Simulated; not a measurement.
Input:

Input:
```yaml
crystal:
  periodic: [false, false, false]
  atoms:
    - {symbol: Ta, position_ang: [0.11608780, -0.09413614, 0.11378405]}
    - {symbol: O, position_ang: [0.50721003, 0.63472421, -1.40720343]}
    - {symbol: O, position_ang: [-1.56651118, 0.22426804, 0.36892397]}
basis:
  gaussian:
    orbitals: def2-TZVP
hamiltonian:
  xc: {name: HF}
magnetization: {spin_polarized: true, initial_magnetization: 1}
relax: {f_tol: 0.003, max_steps: 100}
```

**Question.** What final total energy does it print?

**Answer.** -206.19820 Eh (HF/def2-TZVP). The basis has 102 functions.

The spin state was set by rule; other spins were not relaxed.
